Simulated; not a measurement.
Neutral iron, 26 electrons, occupied as [Ar] 3d6 4s2 (the NIST ground configuration). All-electron calculation, non-relativistic Kohn-Sham, PBE, spin-polarised, spherical densities, point nucleus; open shells are filled with parallel spins first. Program: a radial shooting solver on a logarithmic mesh with Libxc functionals.

Unscreened Slater integrals over Kohn-Sham orbitals (eV). They are taken over the spin-up orbitals. Empty in this configuration: 4p.

integral     value
F0(4s,4s)   8.3369
F0(4s,3d)   10.651
G2(4s,3d)   1.2648
F0(4s,3p)   10.901
G1(4s,3p)  0.57100
F0(4s,4p)   6.7120
G1(4s,4p)   3.9806
F0(3d,3d)   23.175
F2(3d,3d)   10.504
F4(3d,3d)   6.4955
F0(3d,3p)   25.552
F2(3d,3p)   11.909
G1(3d,3p)   14.752
G3(3d,3p)   8.8992
F0(3d,4p)   7.7150
F2(3d,4p)   1.3584
G1(3d,4p)  0.59960
G3(3d,4p)  0.46211
F0(3p,3p)   28.627
F2(3p,3p)   14.311
F0(3p,4p)   7.8167
F2(3p,4p)  0.99370
G0(3p,4p)  0.21431
G2(3p,4p)  0.24090
F0(4p,4p)   5.7653
F2(4p,4p)   2.8706

Derived for the open shells (J is the average intra-shell exchange parameter used in DFT+U). 3d: Racah B = F2/49 - 5 F4/441 = 0.1407 eV, C = 35 F4/441 = 0.5155 eV, C/B = 3.66, F4/F2 = 0.618, J = (F2 + F4)/14 = 1.214 eV.

Run time: the calculation behind this needed 0.23 s (wall time) on one thread (processor not recorded).
